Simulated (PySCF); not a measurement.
C₂H₁₀Al₂O₂, singlet, at a GFN2-xTB geometry (such geometries of metal compounds can be far from the true shape). Base run: DF-B3LYP/cc-pVDZ (PySCF).

Input for PySCF:
```python
from pyscf import gto, scf, dft

mol = gto.M(
    atom='''
Al    1.35190151   -0.25392784   -0.03063847
Al   -1.35190151    0.25392784    0.03063847
O     0.22572182    1.19536812    0.05275813
C     0.48928968    2.57965935    0.20967542
H     1.43332411    2.71371721    0.74141478
H     0.55802806    3.06333856   -0.76596406
H    -0.31761012    3.04259541    0.78109662
H     2.08651786   -0.40790565    1.31800846
H     2.03257327   -0.36578378   -1.41136041
O    -0.22572182   -1.19536812   -0.05275813
C    -0.48928968   -2.57965935   -0.20967542
H    -1.43332411   -2.71371721   -0.74141478
H     0.31761012   -3.04259541   -0.78109662
H    -0.55802806   -3.06333856    0.76596406
H    -2.03257327    0.36578378    1.41136041
H    -2.08651786    0.40790565   -1.31800846
''',
    basis='cc-pvdz',
    verbose=4,
)

mf = dft.RKS(mol)
mf.xc = 'b3lyp'
mf = mf.density_fit(auxbasis='def2-universal-jkfit')
mf.kernel()
mf.analyze()
```

The base run was repeated with changes; each row names its change, and settings that it needs were set with it.

```csv
change,ΔE vs base (mEh),SCF cycles
base,0.000,9
init_guess = mod_huckel,0.000,9
level_shift = 0.5 (with mf.max_cycle = 100),0.000,16
diis_space = 12,0.000,9
init_guess = sap,0.000,12
diis_space = 2,0.000,27
solver = newton; init_guess = 1e,0.000,-
conv_tol = 1e-4,0.022,5
DIIS = ADIIS,0.000,15
conv_tol_grad = 1e-7,0.000,11
diis = off; damp = 0.3 (with mf.diis_start_cycle = 200; with mf.max_cycle = 150),0.000,86
init_guess = huckel,0.000,9
diis_space = 20,0.000,9
```
